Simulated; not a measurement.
Reactions of `[NH2][GeH2][NH][GeH2][NH2]`.

Isolated molecules relaxed with PBE0-D4/def2-TZVP; ΔE leaves out vibrations. CCSD(T)/CBS adds triple-zeta CCSD(T) − MP2 to the extrapolated MP2 energy (def2 sets, frozen cores). This one scheme is used for every species, atoms too. Open shells (•) are unrestricted, without spin–orbit coupling. Spin–orbit coupling would lower the free atoms: clearly for Ge. For Ge outer-core shells are correlated without core-valence functions, so the limit isn't a true one: a few kJ/mol of doubt a bond, and 10 to 20 or more in all where bonds break to atoms. Scalar relativity is left out up to krypton. Each species was taken in one conformer, which may not be the lowest.

Problem. Order these by ΔE at CCSD(T)/CBS, lowest first. (An estimate is asked.)
A. `[NH2][GeH2][NH][GeH2][NH2]` + `N[SiH2]CCl` → `[NH2][GeH2][CH2]Cl` + `N[SiH2][NH][GeH2][NH2]`
B. `[NH2][GeH2][NH][GeH2][NH2]` + `C[SiH](N)[SiH2]N` → `C[SiH](N)[GeH2][NH2]` + `N[SiH2][NH][GeH2][NH2]`
C. `[NH2][GeH2][NH][GeH2][NH2]` + H–F → `[NH2][GeH2][F]` + `[NH2][GeH2][NH2]`
D. `[NH2][GeH2][NH][GeH2][NH2]` → 2 Ge• + 9 H• + 3 N•
E. `[NH2][GeH2][NH][GeH2][NH2]` + `C#C[SiH2]N` → `C#[C][GeH2][NH2]` + `N[SiH2][NH][GeH2][NH2]`
F. `[NH2][GeH2][NH][GeH2][NH2]` + NH₃ → `[NH2][GeH2][NH2]` + `[NH2][GeH2][NH2]`
G. `[NH2][GeH2][NH][GeH2][NH2]` + `C[Si@H](N)[Si@@H](N)F` → `C[SiH](N)[GeH2][NH2]` + `[NH2][GeH2][NH][SiH](N)F`
H. `[NH2][GeH2][NH][GeH2][NH2]` + `N[SiH](F)CO` → `[NH2][GeH2][CH2]O` + `[NH2][GeH2][NH][SiH](N)F`

Solution. G (-89.0 kJ/mol), B (-70.7 kJ/mol), H (-59.0 kJ/mol), C (-45.0 kJ/mol), A (-36.5 kJ/mol), E (-28.3 kJ/mol), F (+18.9 kJ/mol), D (+4369.8 kJ/mol).

Largest T1 diagnostic: 0.012, for `C#[C][GeH2][NH2]`.

Wall-clock times of runs on species here (2 to 15 atoms): PBE0-D4/def2-TZVP relaxation (16 runs), 0.76 to 73 s each on 2 to 4 threads, plus one NVIDIA H100 GPU for 6 of the runs; PBE0-D4/def2-TZVP vibrational analysis (8 runs), 1.2 s to 2.8 min each on 2 to 4 threads. They ran on various AMD EPYC, Arm Neoverse and Intel Xeon processors (where recorded). Some hosts and some GPUs were shared, and the program was a development build.
